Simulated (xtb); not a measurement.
xtb input (GFN2-xTB):

```bash
xtb mol.xyz --gfn 2 --sp --chrg -1 --uhf 0
```
mol.xyz:
```
5

Be    -0.90991514    -0.52635867    -0.69382244
C      0.30786388     0.17809004     0.23475032
H      0.86726306    -0.57499595     0.80022571
H     -0.10131557     0.89286335     0.95689965
H      1.02652982     0.71902706    -0.39033749
```

Output:

```
           -------------------------------------------------
          |                Calculation Setup                |
           -------------------------------------------------

           -------------------------------------------------
          |                 G F N 2 - x T B                 |
           -------------------------------------------------

        Reference                      10.1021/acs.jctc.8b01176
      * Hamiltonian:
        H0-scaling (s, p, d)           1.850000    2.230000    2.230000
        zeta-weighting                 0.500000
      * Dispersion:
        s8                             2.700000
        a1                             0.520000
        a2                             5.000000
        s9                             5.000000
      * Repulsion:
        kExp                           1.500000    1.000000
        rExp                           1.000000
      * Coulomb:
        alpha                          2.000000
        third order                    shell-resolved
        anisotropic                    true
        a3                             3.000000
        a5                             4.000000
        cn-shift                       1.200000
        cn-exp                         4.000000
        max-rad                        5.000000

          ...................................................
          :                      SETUP                      :
          :.................................................:
          :  # basis functions                  11          :
          :  # atomic orbitals                  11          :
          :  # shells                            7          :
          :  # electrons                        10          :
          :  max. iterations                   250          :
          :  Hamiltonian                  GFN2-xTB          :
          :  restarted?                      false          :
          :  GBSA solvation                  false          :
          :  PC potential                    false          :
          :  electronic temp.          300.0000000     K    :
          :  accuracy                    1.0000000          :
          :  -> integral cutoff          0.2500000E+02      :
          :  -> integral neglect         0.1000000E-07      :
          :  -> SCF convergence          0.1000000E-05 Eh   :
          :  -> wf. convergence          0.1000000E-03 e    :
          :  Broyden damping             0.4000000          :
          :  net charge                         -1          :
          :  unpaired electrons                  0          :
          ...................................................

 iter      E             dE          RMSdq      gap      omega  full diag
   1     -4.0923194 -0.409232E+01  0.111E+01    3.07       0.0  T
   2     -4.3357431 -0.243424E+00  0.994E+00    6.06       1.0  T
   3     -4.3592952 -0.235520E-01  0.706E+00    5.69       1.0  T
   4     -4.3588427  0.452495E-03  0.367E+00    4.97       1.0  T
   5     -4.3676368 -0.879415E-02  0.631E-01    5.38       1.0  T
   6     -4.3675260  0.110765E-03  0.298E-01    5.47       1.0  T
   7     -4.3676530 -0.126974E-03  0.673E-02    5.42       1.0  T
   8     -4.3676628 -0.982902E-05  0.177E-02    5.41       2.5  T
   9     -4.3676629 -0.209177E-07  0.721E-03    5.41       6.2  T
  10     -4.3676629 -0.559433E-08  0.219E-04    5.41     204.4  T
  11     -4.3676629  0.518696E-12  0.120E-04    5.41     372.2  T

   *** convergence criteria satisfied after 11 iterations ***

         #    Occupation            Energy/Eh            Energy/eV
      -------------------------------------------------------------
         1        2.0000           -0.2883847              -7.8473
         2        2.0000           -0.1763243              -4.7980
         3        2.0000           -0.1763243              -4.7980
         4        2.0000           -0.0372979              -1.0149
         5        2.0000            0.1066774               2.9028 (HOMO)
         6                          0.3055536               8.3145 (LUMO)
         7                          0.3055536               8.3145
         8                          0.4587018              12.4819
         9                          0.5020116              13.6604
        10                          0.5020116              13.6604
        11                          0.7817935              21.2737
      -------------------------------------------------------------
                  HL-Gap            0.1988762 Eh            5.4117 eV
             Fermi-level            0.2061155 Eh            5.6087 eV

 SCC (total)                   0 d,  0 h,  0 min,  0.001 sec
 SCC setup                      ...        0 min,  0.000 sec (  4.505%)
 Dispersion                     ...        0 min,  0.000 sec (  1.413%)
 classical contributions        ...        0 min,  0.000 sec (  1.306%)
 integral evaluation            ...        0 min,  0.000 sec ( 10.425%)
 iterations                     ...        0 min,  0.001 sec ( 59.741%)
 molecular gradient             ...        0 min,  0.000 sec ( 17.903%)
 printout                       ...        0 min,  0.000 sec (  4.303%)

         :::::::::::::::::::::::::::::::::::::::::::::::::::::
         ::                     SUMMARY                     ::
         :::::::::::::::::::::::::::::::::::::::::::::::::::::
         :: total energy              -4.307038861962 Eh    ::
         :: gradient norm              0.049645908646 Eh/a0 ::
         :: HOMO-LUMO gap              5.411697178001 eV    ::
         ::.................................................::
         :: SCC energy                -4.367662849803 Eh    ::
         :: -> isotropic ES            0.170184117067 Eh    ::
         :: -> anisotropic ES         -0.038687299874 Eh    ::
         :: -> anisotropic XC         -0.044900137437 Eh    ::
         :: -> dispersion             -0.002932828718 Eh    ::
         :: repulsion energy           0.060623987841 Eh    ::
         :: add. restraining           0.000000000000 Eh    ::
         :: total charge              -1.000000000000 e     ::
         :::::::::::::::::::::::::::::::::::::::::::::::::::::

           -------------------------------------------------
          |                Property Printout                |
           -------------------------------------------------

    * Orbital Energies and Occupations

         #    Occupation            Energy/Eh            Energy/eV
      -------------------------------------------------------------
         1        2.0000           -0.2883847              -7.8473
         2        2.0000           -0.1763243              -4.7980
         3        2.0000           -0.1763243              -4.7980
         4        2.0000           -0.0372979              -1.0149
         5        2.0000            0.1066774               2.9028 (HOMO)
         6                          0.3055536               8.3145 (LUMO)
         7                          0.3055536               8.3145
         8                          0.4587018              12.4819
         9                          0.5020116              13.6604
        10                          0.5020116              13.6604
        11                          0.7817935              21.2737
      -------------------------------------------------------------
                  HL-Gap            0.1988762 Eh            5.4117 eV
             Fermi-level            0.2061155 Eh            5.6087 eV

     #   Z          covCN         q      C6AA      α(0)
     1   4 Be       0.840    -0.016    91.122    28.609
     2   6 C        3.612    -0.241    25.950     7.354
     3   1 H        0.924    -0.248    15.232     6.103
     4   1 H        0.924    -0.248    15.232     6.103
Note: The following floating-point exceptions are signalling: IEEE_DENORMAL
normal termination of xtb
     5   1 H        0.924    -0.248    15.232     6.103

 Mol. C6AA /au·bohr⁶  :        626.692629
 Mol. C8AA /au·bohr⁸  :      15513.440536
 Mol. α(0) /au        :         54.273288

Wiberg/Mayer (AO) data.
largest (>0.10) Wiberg bond orders for each atom

 ---------------------------------------------------------------------------
     #   Z sym  total        # sym  WBO       # sym  WBO       # sym  WBO
 ---------------------------------------------------------------------------
     1   4 Be   0.090 --     2 C    0.211
     2   6 C    3.141 --     5 H    0.976     4 H    0.976     3 H    0.976
                             1 Be   0.211
     3   1 H    0.939 --     2 C    0.976
     4   1 H    0.939 --     2 C    0.976
     5   1 H    0.939 --     2 C    0.976
 ---------------------------------------------------------------------------

Topologies differ in total number of bonds
Writing topology from bond orders to xtbtopo.mol

molecular dipole:
                 x           y           z       tot (Debye)
 q only:       -0.952      -0.551      -0.726
   full:        1.430       0.827       1.090       5.031
molecular quadrupole (traceless):
                xx          xy          yy          xz          yz          zz
 q only:       -0.193      -0.309       0.163      -0.408      -0.236       0.031
  q+dip:       -3.758      -6.016       3.162      -7.930      -4.587       0.596
   full:       -3.791      -6.069       3.190      -8.000      -4.628       0.601

           -------------------------------------------------
          | TOTAL ENERGY               -4.307038861962 Eh   |
          | GRADIENT NORM               0.049645908646 Eh/α |
          | HOMO-LUMO GAP               5.411697178001 eV   |
           -------------------------------------------------

------------------------------------------------------------------------
------------------------------------------------------------------------
 total:
 SCF:
```

This state (charge -1, singlet) is run at the relaxed geometry of the species with charge 0 and multiplicity 2.
